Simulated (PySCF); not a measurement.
Computed properties of C3H8OSi2, SMILES C1=C[SiH2][Si@@H](C1)O

C3H8OSi2, SMILES C1=CC[Si@@H](O)[SiH2]1. Coordinates come from a B3LYP-D3(BJ)/def2-SVP optimisation. The structure was generated by enumeration; whether it is a known compound was not checked. One conformer was computed; it need not be the lowest. All values are computed for the isolated molecule unless a solvent is named; none is compared with measurement here.

**Structure.** All 36 harmonic modes at B3LYP-D3(BJ)/def2-SVP (PySCF) are real, so it is a minimum. With heavy atoms numbered as in [OH:1][Si@@H:2]1[CH2:3][CH:4]=[CH:5][SiH2:6]1, the shortest bond between them is C4–C5 at 1.350 Å and the longest Si2–Si6 at 2.350 Å.

**Vibrations.** The strongest infrared lines (harmonic, unscaled, degenerate partners summed) lie at 790 cm⁻¹ (195 km/mol, H 54 %, O 22 %, C 18 %), 2244 cm⁻¹ (139 km/mol, H 97 %), 887 cm⁻¹ (138 km/mol, Si 35 %, H 35 %, O 24 %). The softest mode is at 49 cm⁻¹ and the zero-point energy is 62.8 kcal/mol.

**Electronic structure.** CAM-B3LYP/def2-TZVP (PySCF) places the frontier levels at -8.59 and 0.51 eV, a gap of 9.10 eV, and gives a dipole moment of 1.45 D and a mean polarisability of 88.2 bohr³. PBE/def2-TZVP (PySCF) at the same geometry gives -6.13 and -1.54 eV, so its gap is 4.51 eV narrower. An orbital gap is neither the optical nor the fundamental gap.

**Excitations.** TDDFT-B3LYP/def2-SVPD (PySCF) has S1 at 5.29 eV (234 nm, f = 0.006, weak); the most intense of the 10 singlets computed lies at 6.72 eV (f = 0.06). T1 (TDA) is at 4.17 eV. TDDFT-PBE/def2-SVPD (PySCF) puts S1 at 4.73 eV. No vertical singlet excitation falls in the visible range (under 3.1 eV).

**NMR.** GIAO shifts at PBE0/pcSseg-1 (PySCF) (non-relativistic, atoms alike by connectivity averaged): ¹³C from 31.1 to 165.4 ppm against TMS; ¹H from 0.9 to 7.4 ppm against TMS; ²⁹Si from -78.4 to 12.1 ppm against TMS.

**Solvation.** SMD-ωB97X/6-31G* (PySCF) gives -3.2 kcal/mol in water, -4.9 kcal/mol in acetonitrile, -5.3 kcal/mol in dichloromethane (1 M in both phases, gas-phase geometry).
